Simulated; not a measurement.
Basis sets compared for cis-V(NHMe2)2Cl4 (C4H14Cl4N2V). Total charge 0; doublet. Geometry r2SCAN-D4/def2-SVP. The program on 2 threads of AMD EPYC 7R13 on a shared host and a share (18 GiB) of an NVIDIA H100 80GB HBM3; times are rough, and most runs start from earlier orbitals.

Cartesian coordinates in Å:
```
C 2.0666 -1.0901 1.3088
C 1.5970 1.2162 1.8033
C -2.2995 0.4580 -1.8946
C -0.0350 -0.3009 -2.2701
Cl -3.2182 -0.9037 0.8410
Cl -0.8180 -0.7930 3.0611
Cl -1.4063 1.8412 1.0944
Cl -0.4727 -2.3709 -0.0198
N 1.2174 0.0654 0.9568
N -0.9539 0.3199 -1.3091
V -1.0502 -0.4154 0.8920
H 1.4355 0.3200 -0.0106
H 1.9331 -1.8960 0.5786
H 1.7563 -1.4619 2.2960
H 3.1291 -0.7931 1.3502
H 2.6907 1.3641 1.7848
H 1.0887 2.1234 1.4610
H 1.2780 1.0088 2.8344
H -0.6295 1.2676 -1.0956
H -2.9330 1.0378 -1.2125
H -2.7422 -0.5406 -2.0148
H -2.2468 0.9596 -2.8778
H 0.0378 0.3034 -3.1921
H 0.9708 -0.4149 -1.8394
H -0.3958 -1.3054 -2.5260
```

Single mean-field runs in def2-TZVP are fitted with def2-universal-jkfit. Another isomer (doublet) lies 0.37 eV lower at PBE0-D4/def2-TZVP; other spin states weren't run for this one.

Binding counts from free atoms (C triplet, Cl doublet, N quartet, V quartet, H doublet) in the same basis, without a counterpoise term.

| level | functions | energy (Eh) | HOMO (eV) | LUMO (eV) | binding per atom (eV) | wall time |
| --- | --- | --- | --- | --- | --- | --- |
| PBE-D4/def2-SVP | 257 | -3053.1931 | -4.80 | -4.54 | – | 3.8 s |
| PBE0-D4/def2-SVP | 257 | -3053.3730 | -7.35 | -3.97 | 3.77 | 5.5 s |

(1) Estimate the rows for PBE-D4/def2-TZVP (with forces), PBE0-D4/def2-TZVP.

Answers

(1) 
| level | functions | energy (Eh) | HOMO (eV) | LUMO (eV) | binding per atom (eV) | wall time |
| --- | --- | --- | --- | --- | --- | --- |
| PBE-D4/def2-TZVP (with forces) | 463 | -3054.2496 | -4.95 | -4.69 | – | 8 s |
| PBE0-D4/def2-TZVP | 463 | -3054.4144 | -7.43 | -3.98 | – | 8.5 s |
